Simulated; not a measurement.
Reaction (redistribution): `COB(N)OC` + `C[Si](O)(F)F` → `COB(N)F` + `CO[Si](C)(O)F`

Isolated molecules relaxed with PBE0-D4/def2-TZVP; ΔE leaves out vibrations. CCSD(T)/CBS is the MP2 limit (def2-TZVPP, def2-QZVPP) plus CCSD(T) − MP2 in def2-TZVPP, frozen cores. This one scheme is used for every species. Functionals use def2-TZVPP. B3LYP here is the variant with VWN-RPA as its local correlation; programs differ in this. One conformer a species, not always the lowest.

Task: Is it downhill or uphill in electronic energy at CCSD(T)/CBS, and by how much? (Best estimate.)

Result: The calculation gave: Uphill: ΔE = +21.4 kJ/mol.

Task: What do these levels give: r2SCAN-D4, B2PLYP, B3LYP, CCSD/def2-TZVPP, HF/CBS(def2), MP2/CBS(def2)? (Best estimate.)

Result: Computed: r2SCAN-D4 19.1, B2PLYP 18.5, B3LYP 17.2, CCSD/def2-TZVPP 19.0, HF/CBS(def2) 15.2, MP2/CBS(def2) 22.7 kJ/mol.

Largest T1 diagnostic among the species: 0.011.

In def2-TZVPP, CCSD(T) changes the Hartree–Fock value by +5.9 kJ/mol (the triples alone add +0.7 kJ/mol) and MP2 changes it by +7.2 kJ/mol.

Wall times of runs on species here: PBE0-D4/def2-TZVP vibrational analysis (2 runs), 72 s to 2.2 min each. They ran on 4 to 8 threads of AMD EPYC 7B13 or Arm Neoverse V1. Shared hosts; development build.
